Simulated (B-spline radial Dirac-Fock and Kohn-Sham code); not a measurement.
Auger decay of the M3 hole in Th

System: the free thorium atom, 1s2 2s2 2p6 3s2 3p6 3d10 4s2 4p6 4d10 4f14 5s2 5p6 5d10 6s2 6p6 6d2 7s2.

Level of theory: one-electron (LDA, Dirac) transition rates at Dirac-Fock energies; a radial atomic solver. Kinetic energies are configuration averages from the vacuum level; the two-hole energies are estimated from single-hole states.

```
transition  kinetic energy (eV)  width (meV)  share (%)
   M3-M4N6                165.5          200        1.9
   M3-M4N7                173.3          288        2.8
   M3-M5N6                322.0         2640       25.6
   M3-M5N7                333.4         3220       31.2
   M3-M4O3                340.9          130        1.3
   M3-M5O1                387.7          285        2.8
   M3-M5O2                451.2          296        2.9
   M3-M5O3                499.6          322        3.1
   M3-M5O4                596.7          104        1.0
   M3-M5O5                604.2          153        1.5
   M3-N3N3               2062.4          128        1.2
   M3-N3N4               2317.3          193        1.9
   M3-N3N5               2358.0          250        2.4
   M3-N3N6               2690.7          187        1.8
   M3-N3N7               2701.0          214        2.1
   M3-N6N7               3328.1          219        2.1
```

Coster-Kronig rates are the weakest part of this model and often come out 1.5 to 2.5 times too large. The listed channels hold 86 % of the non-radiative rate. Summed by principal shells, of 10.3 eV in all: MMN 61.6 %, MNN 17.8 %, MMO 13.9 %, MNO 3.8 %, MMP 2.0 %, MNP 0.5 %.

Values without a named source are computed, but for edge energies of neutral atoms, which are taken from tables.
